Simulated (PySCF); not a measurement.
A GIAO shielding run with PySCF (density fitting, non-relativistic, gas phase) on `CCOCO[Si@@H]([SiH3])C#N`, C4H11NO2Si2:

```
$ OMP_NUM_THREADS=1 python probes_run.py task.json out

{"job": {"kind": "nmr", "xc": "PBE0", "basis": "pcSseg-1"}, "charge": 0, "multiplicity": 1}
C      2.778913    -0.416769    -0.339978
C      1.268726    -0.388898    -0.544100
O      0.652059     0.723741     0.100591
C      0.374272     0.545711     1.447966
O     -0.780141    -0.179906     1.677004
Si    -2.048850    -0.318432     0.647277
Si    -2.079074     1.393454    -0.901138
C     -1.823804    -1.954290    -0.256505
N     -1.657241    -2.918731    -0.854544
H      3.205773    -1.224532    -0.927528
H      3.214279     0.525651    -0.662255
H      3.032555    -0.578251     0.705215
H      1.038502    -0.263306    -1.604326
H      0.815532    -1.324863    -0.197679
H      0.252354     1.554244     1.866592
H      1.193804     0.035544     1.974354
H     -3.094920    -0.586398     1.631889
H     -3.463021     1.628489    -1.337845
H     -1.594087     2.651341    -0.325763
H     -1.290778     1.106879    -2.102261
```

Hardware: 1 thread of an AMD EPYC, shared host. The job also computes population analyses, field gradients.

Problem. How large is the calculation?

Solution. 86 electrons, 222 basis functions and 1194 auxiliary functions.

Problem. How long does it take, and how much memory does it need?

Solution. 3.1 min of wall time, with 14 SCF cycles and 5 response iterations; peak memory 1.1 GiB. Times on a shared host scatter by some tens of per cent.
